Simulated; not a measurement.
Relaxation path of Ti(OEt)4 (intended: SMILES CC[O][Ti]([O]CC)([O]CC)[O]CC) (reference geometry (rough xTB geometry); pre-relaxed with GFN2-xTB). Method: PBE0/def2-SVP, restricted.

```xyz
33

Ti     0.1803     0.1207     0.3117
O      1.2955    -1.1418     0.7623
C      2.5290    -0.9471     1.3614
C      2.7287     0.5154     1.7796
H      2.6062    -1.5984     2.2518
H      3.3304    -1.2444     0.6561
H      1.9358     0.7926     2.4813
H      3.6996     0.6518     2.2547
H      2.6587     1.1570     0.8937
O     -1.0798    -0.7178    -0.5331
C     -1.6497    -1.8910    -0.0519
C     -2.6991    -2.4245    -1.0330
H     -0.8600    -2.6549     0.0939
H     -2.1323    -1.6977     0.9276
H     -2.2316    -2.6192    -1.9962
H     -3.1394    -3.3436    -0.6554
H     -3.4823    -1.6817    -1.1718
O     -0.4625     0.8230     1.7775
C     -1.6135     1.5904     1.8533
C     -1.9775     2.2143     0.4998
H     -2.4553     0.9636     2.2082
H     -1.4567     2.3947     2.5965
H     -2.1602     1.4149    -0.2269
H     -2.8662     2.8378     0.5914
H     -1.1380     2.8239     0.1531
O      0.8227     1.3487    -0.7568
C      1.0070     1.1369    -2.1158
C      1.6163    -0.2427    -2.3972
H      0.0342     1.2186    -2.6402
H      1.6784     1.9233    -2.5097
H      0.9468    -1.0114    -1.9947
H      1.7475    -0.3916    -3.4679
H      2.5870    -0.3202    -1.9035
```
Charge 0, spin multiplicity 1.

Energy above the end point at the optimiser's evaluations (trial steps that it rejected included):

```csv
evaluation,kcal/mol
1,20.98
9,0.87
17,0.63
24,0.40
32,0.22
40,0.16
48,0.10
56,0.07
64,0.05
71,0.05
79,0.00
87,0.00
```

Distances along the way (Å):

```json
[
 {"evaluation": "1", "Ti1–C3": "2.79", "Ti1–C11": "2.74", "Ti1–C19": "2.78", "Ti1–C27": "2.76"},
 {"evaluation": "18", "Ti1–C3": "3.10", "Ti1–C11": "3.12", "Ti1–C19": "3.10", "Ti1–C27": "3.08"},
 {"evaluation": "35", "Ti1–C3": "3.09", "Ti1–C11": "3.04", "Ti1–C19": "3.10", "Ti1–C27": "3.10"},
 {"evaluation": "52", "Ti1–C3": "3.10", "Ti1–C11": "3.06", "Ti1–C19": "3.10", "Ti1–C27": "3.12"},
 {"evaluation": "69", "Ti1–C3": "3.09", "Ti1–C11": "3.07", "Ti1–C19": "3.08", "Ti1–C27": "3.13"},
 {"evaluation": "87", "Ti1–C3": "3.09", "Ti1–C11": "3.07", "Ti1–C19": "3.06", "Ti1–C27": "3.13"}
]
```

Outcome: it stays the intended molecule, with no bond made or broken: the Ti–O–C angles open and the ethyl groups turn, and the non-bonded Ti···C distances grow from 2.74–2.79 Å in the xTB start to 3.06–3.13 Å; very flat minimum (lowest mode 13 cm⁻¹; its symmetry is not resolved) (C1).
